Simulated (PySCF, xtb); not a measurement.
C2H10FNSi2, SMILES FC[SiH2]NC[SiH3].

GFN2-xTB in xtb at its own geometry gives an orbital gap of 4.67 eV and a dipole moment of 1.92 D.

Geometry optimised at B3LYP-D3(BJ)/def2-SVP. The structure was generated by enumeration, and PubChem lists no compound with its InChIKey, so it may never have been made. Other conformers were not sampled.

**Question.** What does B3LYP/def2-TZVP in PySCF give? (Estimate from the structure and the level; the computed values follow.)

**Answer.** gap 6.59 eV (levels -6.55 and 0.03 eV), dipole 1.12 D.
